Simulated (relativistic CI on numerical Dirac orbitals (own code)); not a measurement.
**What each ingredient does to the levels of Cn LI**

Base calculation: Dirac-Coulomb-Breit CI, KLI orbitals optimised for each configuration, a model potential for QED, unscaled Slater integrals.

Configuration list (outside the closed core [Kr] 4d10): 4f¹⁴5s², 4f¹⁴5s5p, 4f¹⁴5s5d, 4f¹⁴5s5f, 4f¹⁴5s5g, 4f¹⁴5p5d, 4f¹³5s²5p, 4f¹⁴5p², 4f¹³5p³, 4f¹⁴5d², 4f¹³5p5d², 4f¹⁴5f², 4f¹³5p5f², 4f¹⁴5p5f, 4f¹³5p²5f. Double excitations out of closed p, d and f shells are left out; levels of such configurations are missing from the list, as are those of other unlisted configurations, and high levels can miss mixing partners.

Variants: (1) P86 correlation estimate; (2) QED terms removed; (3) one mean potential for all configurations. Shifts of the energy above 4f¹⁴5s² ¹S0, in eV, for the lowest level and the first level of each name with at least 55 % of one term (blank where a level changes its place among those of its configuration and J or its character, or is not in the variant):

| Level | Base | Δ(1) | Δ(2) | Δ(3) |
| --- | --- | --- | --- | --- |
| 4f¹⁴5s² ¹S0 | 0.000 | 0.000 | 0.000 | 0.000 |
| 4f¹⁴5s5p ³P°0 | 101.687 | +0.298 | +1.802 | -0.098 |
| 4f¹⁴5s5p ³P°1 | 109.766 | +0.298 | +1.803 | -0.099 |
| 4f¹⁴5p² ³P0 | 228.968 | +0.562 | +3.611 | -0.191 |
| 4f¹⁴5s5p ³P°2 | 380.238 | +0.298 | +1.869 | -0.088 |
| 4f¹⁴5s5p ¹P°1 | 394.197 | +0.299 | +1.872 | -0.092 |
| 4f¹³5s²5p ³D3 | 489.565 | +1.422 | -0.848 | +0.319 |
| 4f¹⁴5p² ³P1 | 499.659 | +0.564 | +3.689 | -0.143 |
| 4f¹⁴5p² ¹D2 | 501.276 | +0.564 | +3.656 | -0.145 |
| 4f¹³5s²5p ³G3 | 526.891 | +1.422 | -0.969 | +0.522 |
| 4f¹⁴5s5d ³D1 | 556.432 | +0.570 | +2.457 | -0.225 |
| 4f¹⁴5s5d ³D2 | 560.376 | +0.572 | +2.468 | -0.222 |
| 4f¹⁴5s5d ³D3 | 603.500 | +0.571 | +2.375 | -0.216 |
| 4f¹⁴5s5d ¹D2 | 610.186 | +0.571 | +2.395 | -0.213 |

At this charge energies of transitions that change n are usually good to better than 1 %, and those within a shell (Δn = 0) to a few per cent.

Ionisation energy from the two ground configurations alone: base 2511.56 eV; P86 correlation estimate 2512.68 eV; QED terms removed 2513.94 eV.

LS names give the leading component of a level, which can be under half, so a name can repeat, a term be missing and a line seem to break the LS rules.

Run times: 4 timed runs behind this took 1.3 to 1.9 s of wall time each, on one thread of Arm Neoverse V2. The hosts were shared, so the times are rough.
